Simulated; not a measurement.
The same path of C₂H₅FOSi (10 atoms, charge 0, multiplicity 1) was run twice with different band settings. Lost on the way: C3–H8. Made: O5–H8.

Theory: UKS LDA/def2-SVP.

Relaxed end points:

```xyz
10
Properties=species:S:1:pos:R:3
F -1.781 0.601 1.765
Si -0.406 0.921 0.959
C -0.301 -0.014 -0.647
C 0.633 -1.151 -0.710
O 1.041 0.122 -1.131
H -0.367 2.399 0.699
H 0.763 0.464 1.784
H -1.091 0.043 -1.427
H 0.497 -1.904 -1.514
H 1.096 -1.533 0.225
```

```xyz
10
Properties=species:S:1:pos:R:3
F -1.818 1.498 1.412
Si -0.375 0.773 1.237
C -0.491 -0.592 0.018
C 0.687 -0.924 -0.781
O -0.097 0.036 -1.543
H 0.599 1.884 0.905
H -0.013 0.105 2.541
H -0.882 -0.455 -1.886
H 0.784 -1.922 -1.268
H 1.689 -0.455 -0.630
```

Common settings: climbing image yes; spring 5.0 eV/Å²; optimiser quadratic models (default); start path through a guess of the saddle point; force threshold 0.03 eV/Å; iteration limit 60; end points relaxed.

| run | movable images |
| --- | --- |
| 1 | 7 |
| 2 | 1 |

(1) What does each run give, and how far can it be trusted?

Results:

(1) Run 1: converged after 26 iterations, highest image 3.006 eV above the first end. Beside the main top the profile has a ripple of under 15 meV (maxima at images 2, 6), which may be a very shallow well or noise. Neighbouring images differ by up to 2.3 eV, so the band resolves the path poorly. The top lies less than 8 meV above the higher end, about what the thresholds resolve: that end is a shoulder or a very shallow well. A vibrational analysis at the climbing image gives one clearly imaginary mode, 342i cm⁻¹: a first-order saddle point.
Run 2: converged after 35 iterations, highest image 3.006 eV above the first end. Neighbouring images differ by up to 3.0 eV, so the band resolves the path poorly. The top lies less than 8 meV above the higher end, about what the thresholds resolve: that end is a shoulder or a very shallow well. Another band between the same ends (7 images) ends at a top of the same energy, where a vibrational analysis finds 1 clearly imaginary mode. So few images can step over the top or miss a turn of the path.
The orbitals stay closed-shell, which can raise the energy where a bond breaks towards radicals; this wasn't checked here.

Wall times: LDA/def2-SVP relaxation (2 runs, 10 atoms), 13 to 58 s each; LDA/def2-SVP vibrational analysis, 51 s; LDA/def2-SVP path search (2 runs, 10 atoms), 48 s to 4 min each. They ran on 2 threads of Arm Neoverse V2. Launch command: `dft run input.yaml --threads 2 --pin off --max-ram 3072MiB --backend cpu --events-out ev --progress --plain --runs-dir out`. The times give a sense of scale, and aren't a controlled comparison. The hosts were shared, so the times are rough. The program was a development build.
